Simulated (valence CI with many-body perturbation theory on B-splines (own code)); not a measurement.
# Forbidden lines of Cn LXIII

Level of theory: configuration interaction combined with many-body perturbation theory (CI+MBPT): four valence electrons over a frozen Dirac-Fock core [Kr] 4d10, a basis of 8 s, 8 p, 9 d, 9 f, 6 g, 3 h, 2 i functions for each j, with the one-electron correlation potential Σ1, the two-electron term Σ2, the three-electron term Σ3, Breit, model QED; selected CI, second order for the rest, scaled by the run's own slope (own B-spline code, finite nucleus).

The last digits are not significant, and no measured levels were compared; by estimate large intervals hold to a few tenths of a per cent, small ones and those within an open d or f shell to about a per cent. Only levels of the ground parity were solved; by the run's estimate the other parity begins above the list, which can be wrong where configurations are misplaced. The start configuration was taken from a lighter ion of the sequence.

Lines 1 to 50 of 120 in falling wavelength, among levels below 126.98 eV, chosen from the decays that carry over 1 % of a level's rate. Wavelengths and rates use the calculated energies. Electric multipoles are in the length gauge, E1 and E2 with the static RPA response of the core. S is in atomic units (e²a₀⁴ for E2 and M2, e²a₀⁶ for E3), for M1 in squared Bohr magnetons. Weak lines are less certain than strong ones. Lines between different terms over intervals too small for the method are left out, as are lines whose strength nearly cancels.

Levels are named by their leading jj configuration (3d3/2^4 stands for four electrons in 3d with j = 3/2), which in mixed levels can hold well under half, so a name can repeat and another be missing. Letters in brackets count levels of one name in rising energy.

```csv
λ vac (Å),Upper,Lower,Type,A (s⁻¹),S (a.u.)
24510,(4f5/2^3 4f7/2) J=8,(4f5/2^3 4f7/2) J=7,M1,4.52e-01,4.19e+00
16500,(4f5/2^3 4f7/2) J=7,(4f5/2^3 4f7/2) J=6 [a],M1,2.61e+00,6.52e+00
2858,(4f5/2^3 4f7/2) J=3 [c],(4f5/2^3 4f7/2) J=4 [c],M1,4.01e+02,2.43e+00
1811,(4f5/2^3 4f7/2) J=6 [a],(4f5/2^3 4f7/2) J=5 [a],M1,2.59e+03,7.42e+00
1697,(4f5/2^4) J=2,(4f5/2^4) J=4,E2,4.37e-02,2.75e-03
1451,(4f5/2^3 4f7/2) J=2 [c],(4f5/2^3 4f7/2) J=1 [b],M1,3.85e+03,2.18e+00
1353,(4f5/2^3 4f7/2) J=4 [b],(4f5/2^3 4f7/2) J=3 [b],M1,2.22e+03,1.84e+00
1203,(4f5/2^3 4f7/2) J=5 [b],(4f5/2^3 4f7/2) J=4 [a],M1,2.55e+03,1.81e+00
1043,(4f5/2^3 4f7/2) J=6 [b],(4f5/2^3 4f7/2) J=5 [b],M1,1.05e+03,5.77e-01
1037,(4f5/2^3 4f7/2) J=3 [c],(4f5/2^3 4f7/2) J=4 [b],M1,1.36e+03,3.93e-01
1032,(4f5/2^3 4f7/2) J=5 [c],(4f5/2^3 4f7/2) J=4 [b],M1,3.04e+03,1.36e+00
1026,(4f5/2^3 4f7/2) J=4 [c],(4f5/2^3 4f7/2) J=5 [b],M1,2.60e+03,9.36e-01
865.7,(4f5/2^3 4f7/2) J=5 [b],(4f5/2^3 4f7/2) J=5 [a],M1,2.26e+03,5.99e-01
752.6,(4f5/2^3 4f7/2) J=5 [c],(4f5/2^3 4f7/2) J=5 [b],M1,1.66e+03,2.89e-01
748.1,(4f5/2^4) J=0,(4f5/2^4) J=2,E2,1.12e+01,2.35e-03
738.7,(4f5/2^3 4f7/2) J=4 [c],(4f5/2^3 4f7/2) J=3 [b],M1,1.94e+04,2.60e+00
666.2,(4f5/2^3 4f7/2) J=6 [b],(4f5/2^3 4f7/2) J=7,M1,2.27e+03,3.23e-01
660.1,(4f5/2^3 4f7/2) J=4 [b],(4f5/2^3 4f7/2) J=5 [a],M1,1.05e+03,1.01e-01
647.9,(4f5/2^3 4f7/2) J=3 [c],(4f5/2^3 4f7/2) J=2 [b],M1,1.57e+03,1.11e-01
640.4,(4f5/2^3 4f7/2) J=6 [b],(4f5/2^3 4f7/2) J=6 [a],M1,9.21e+02,1.17e-01
638.7,(4f5/2^3 4f7/2) J=2 [c],(4f5/2^3 4f7/2) J=2 [b],M1,3.54e+03,1.71e-01
587.0,(4f5/2^3 4f7/2) J=3 [c],(4f5/2^3 4f7/2) J=3 [b],M1,4.48e+03,2.35e-01
559.0,(4f5/2^3 4f7/2) J=3 [c],(4f5/2^3 4f7/2) J=2 [a],M1,4.74e+03,2.15e-01
553.7,(4f5/2^3 4f7/2) J=4 [c],(4f5/2^3 4f7/2) J=4 [a],M1,6.80e+03,3.85e-01
552.1,(4f5/2^3 4f7/2) J=2 [c],(4f5/2^3 4f7/2) J=2 [a],M1,2.27e+03,7.06e-02
545.3,(4f5/2^3 4f7/2) J=3 [c],(4f5/2^3 4f7/2) J=3 [a],M1,8.62e+02,3.63e-02
538.7,(4f5/2^3 4f7/2) J=2 [c],(4f5/2^3 4f7/2) J=3 [a],M1,2.06e+03,5.98e-02
517.6,(4f5/2^3 4f7/2) J=5 [c],(4f5/2^3 4f7/2) J=6 [a],M1,1.48e+03,8.37e-02
473.1,(4f5/2^3 4f7/2) J=6 [b],(4f5/2^3 4f7/2) J=5 [a],M1,3.12e+02,1.59e-02
467.9,(4f5/2^2 4f7/2^2) J=3 [b],(4f5/2^3 4f7/2) J=3 [c],M1,2.01e+04,5.34e-01
463.9,(4f5/2^3 4f7/2) J=3 [c],(4f5/2^3 4f7/2) J=4 [a],M1,7.28e+02,1.89e-02
462.9,(4f5/2^3 4f7/2) J=5 [c],(4f5/2^3 4f7/2) J=4 [a],M1,3.12e+03,1.26e-01
417.0,(4f5/2^2 4f7/2^2) J=5 [b],(4f5/2^3 4f7/2) J=6 [b],M1,1.40e+04,4.13e-01
416.0,(4f5/2^2 4f7/2^2) J=4 [c],(4f5/2^3 4f7/2) J=4 [c],M1,6.45e+04,1.55e+00
402.6,(4f5/2^3 4f7/2) J=5 [c],(4f5/2^3 4f7/2) J=5 [a],M1,3.18e+03,8.47e-02
402.1,(4f5/2^2 4f7/2^2) J=3 [b],(4f5/2^3 4f7/2) J=4 [c],M1,3.35e+04,5.66e-01
399.1,(4f5/2^2 4f7/2^2) J=7 [b],(4f5/2^3 4f7/2) J=6 [b],M1,5.06e+03,1.79e-01
373.4,(4f5/2^2 4f7/2^2) J=0 [a],(4f5/2^3 4f7/2) J=1 [b],M1,6.23e+04,1.20e-01
352.6,(4f5/2^2 4f7/2^2) J=5 [a],(4f5/2^3 4f7/2) J=5 [b],M1,1.66e+05,2.96e+00
347.7,(4f5/2^2 4f7/2^2) J=4 [b],(4f5/2^3 4f7/2) J=4 [b],M1,6.80e+04,9.54e-01
344.0,(4f5/2^2 4f7/2^2) J=6 [a],(4f5/2^3 4f7/2) J=6 [a],M1,1.56e+05,3.06e+00
331.3,(4f5/2^2 4f7/2^2) J=4 [c],(4f5/2^3 4f7/2) J=4 [b],M1,2.10e+04,2.55e-01
329.0,(4f5/2^3 4f7/2) J=1 [b],(4f5/2^4) J=0,M1,6.70e+05,2.65e+00
327.8,(4f5/2^3 4f7/2) J=1 [a],(4f5/2^4) J=2,M1,5.10e+05,2.00e+00
322.4,(4f5/2^2 4f7/2^2) J=3 [b],(4f5/2^3 4f7/2) J=4 [b],M1,1.04e+05,9.01e-01
317.7,(4f5/2^2 4f7/2^2) J=2 [a],(4f5/2^3 4f7/2) J=2 [b],M1,1.80e+04,1.07e-01
317.2,(4f5/2^3 4f7/2) J=5 [a],(4f5/2^4) J=4,M1,1.03e+06,1.34e+01
315.6,(4f5/2^2 4f7/2^2) J=7 [a],(4f5/2^3 4f7/2) J=7,M1,3.81e+05,6.66e+00
313.2,(4f5/2^2 4f7/2^2) J=3 [a],(4f5/2^3 4f7/2) J=2 [b],M1,7.26e+04,5.79e-01
311.6,(4f5/2^3 4f7/2) J=3 [a],(4f5/2^4) J=2,M1,2.28e+04,1.79e-01
```

Run time: the calculation behind this took 3.3 min on one thread of Intel Xeon at 2.3 GHz. The host was shared, so the time is rough.
